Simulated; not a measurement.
Values are calculated unless marked as measured or tabulated.
Pa4+, configuration [Hg] 5f1 6p5 7s1 (not the ground configuration). Level of theory: scalar-relativistic Kohn-Sham, LDA (Slater exchange, Perdew-Wang correlation), spin-unpolarised, spherical densities, finite nucleus; Fermi nuclear charge, rms radius 5.6995 fm (a radial shooting solver on a logarithmic mesh with Libxc functionals).

Normalised radial functions P(r) = r R(r), r in bohr:

| r | 5s | 6s |
|---|---|---|
| 0.0007523 | 0.1182 | 0.0548 |
| 0.001197 | 0.1593 | 0.0738 |
| 0.001903 | 0.2076 | 0.0962 |
| 0.003002 | 0.2552 | 0.1182 |
| 0.004775 | 0.2855 | 0.1322 |
| 0.007595 | 0.2614 | 0.1210 |
| 0.01208 | 0.1327 | 0.0613 |
| 0.01921 | -0.1241 | -0.0578 |
| 0.03055 | -0.3931 | -0.1821 |
| 0.04859 | -0.3294 | -0.1514 |
| 0.07728 | 0.2733 | 0.1289 |
| 0.1229 | 0.5699 | 0.2592 |
| 0.1955 | -0.4213 | -0.2082 |
| 0.3109 | -0.6680 | -0.2629 |
| 0.4944 | 1.0323 | 0.5139 |
| 0.7864 | 1.2758 | 0.0290 |
| 1.251 | 0.3048 | -0.9808 |
| 1.989 | 0.0139 | -0.6154 |
| 3.163 | 0.0001 | -0.0886 |
| 5.031 | 0.0000 | -0.0020 |
| 8.002 | 0.0000 | 0.0000 |

5s: eigenvalue -337.36 eV, 4 radial nodes at r = 0.0157, 0.0646, 0.167, 0.381 bohr, <r> = 0.681 bohr, 90 % of the charge inside 0.962 bohr. 6s: eigenvalue -85.555 eV, 5 radial nodes at r = 0.0157, 0.0644, 0.166, 0.365, 0.795 bohr, <r> = 1.46 bohr, 90 % of the charge inside 2.07 bohr.

Cost: the calculation behind this took 0.21 s on one thread (processor not recorded).
